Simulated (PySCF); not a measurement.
# Nuclear quadrupole coupling in (Me)3Hf-O-SiH3

Species: (Me)3Hf-O-SiH3, C3H12HfOSi (singlet state).
Geometry (PBE0-D3(BJ)/def2-SVP, Å), atoms numbered from 1 in this order:
```xyz
18
C3H12HfOSi angstrom
Hf    -0.2915    0.0212   -0.2324
C     -0.6637    2.1563   -0.7020
C     -2.1897   -0.8397    0.5278
C      0.1959   -0.9890   -2.1463
O      1.1667   -0.1538    1.0445
Si     2.4097   -0.3019    2.1352
H      0.2450    2.6828   -1.0461
H     -1.0545    2.7180    0.1664
H     -1.4158    2.2445   -1.5095
H     -2.0955   -1.4152    1.4653
H     -2.9283   -0.0359    0.7123
H     -2.6336   -1.5155   -0.2282
H      0.5119   -2.0398   -2.0135
H     -0.6909   -0.9985   -2.8087
H      1.0055   -0.4745   -2.6961
H      2.0629    0.4102    3.4019
H      3.6577    0.2923    1.5690
H      2.6519   -1.7446    2.4382
```

Field gradients from the PBE0/pcSseg-1 (def2-TZVP on Hf) density (PySCF, non-relativistic but for the core potentials past Kr), principal values in atomic units, ordered |Vxx| ≤ |Vyy| ≤ |Vzz|:

```csv
atom,Vxx,Vyy,Vzz
O5,-0.3480,-0.3584,0.7064
```

Task: Find the asymmetry η = (Vxx − Vyy)/Vzz and the couplings χ = eQV/h (234.96 MHz × Q in barn × V in au), with Q(17O) = −0.0256 b.

Result: 
| atom | environment | nucleus | η | χzz (MHz) | χxx (MHz) | χyy (MHz) |
| --- | --- | --- | --- | --- | --- | --- |
| O5 | oxygen bonded to Hf and Si | 17O | 0.01 | -4.249 | 2.093 | 2.156 |

The gradient is axial or nearly so (η below 0.05) at O5. The tensor is traceless: Vxx + Vyy + Vzz = 0.

Task: What is Vzz at O5 in SI units (1 au = 9.71736 × 10²¹ V/m²)?

Result: 0.7064 au = 6.865 × 10²¹ V/m².

Task: What couplings would deuterons (Q(2H) = 0.00286 b) have in place of the hydrogens, at this geometry?

Result: 
```
atom  bonded to  bond length (Å)  Vzz (au)     η  χzz (kHz)
  H7         C2            1.105    0.2989  0.05        201
  H8         C2            1.106    0.2982  0.05        200
  H9         C2            1.107    0.2954  0.05        198
 H10         C3            1.104    0.3008  0.06        202
 H11         C3            1.107    0.2952  0.06        198
 H12         C3            1.107    0.2954  0.06        199
 H13         C4            1.105    0.2989  0.06        201
 H14         C4            1.107    0.2956  0.05        199
 H15         C4            1.106    0.2979  0.05        200
 H16        Si6            1.494    0.1374  0.03         92
 H17        Si6            1.494    0.1375  0.03         92
 H18        Si6            1.494    0.1374  0.03         92
```

Geometry: PBE0-D3(BJ)/def2-SVP; no solvent, vibrations or thermal averaging. Atoms past krypton carry effective core potentials; spin–orbit coupling is left out. The basis is small and wasn't made for field gradients, so the couplings can be 20 % off.

The PBE0/pcSseg-1 Hf:def2-TZVP NMR shielding run behind this (18 atoms in its input) took 44 s on one thread of Arm Neoverse V1, with a peak memory of 1.1 GiB. The host was shared with other jobs, which can slow a run.
